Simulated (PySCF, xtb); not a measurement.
C3H7ITe, SMILES C(C)(C)[Te]I.

The structure is a stationary point at B3LYP-D3(BJ)/def2-SVP. The def2 effective core potentials stand for the cores of I, Te; spin–orbit coupling is left out. The values are those of a single conformer.

Level of theory: C-PCM-PBE0/def2-SVP in PySCF.

The values are the electrostatic part of the solvation free energy, E(continuum) − E(gas) at the gas-phase geometry, in a cavity of scaled van der Waals radii (PySCF's table); cavitation and dispersion terms are not included. In vacuum the orbital gap is 3.33 eV. The dipole moment in vacuum is 2.61 D.

| solvent | ε | ΔG(elec) (kcal/mol) | dipole (D) | gap (eV) |
|---|---|---|---|---|
| water | 78.36 | -3.2 | 3.64 | 3.45 |
| dimethylsulfoxide | 46.83 | -3.2 | 3.63 | 3.45 |
| cyclohexanone | 15.62 | -3.0 | 3.57 | 3.44 |

For comparison, GFN2-xTB/ALPB(water) (xtb, at the GFN2-xTB geometry, all terms of that model) gives -2.0 kcal/mol.
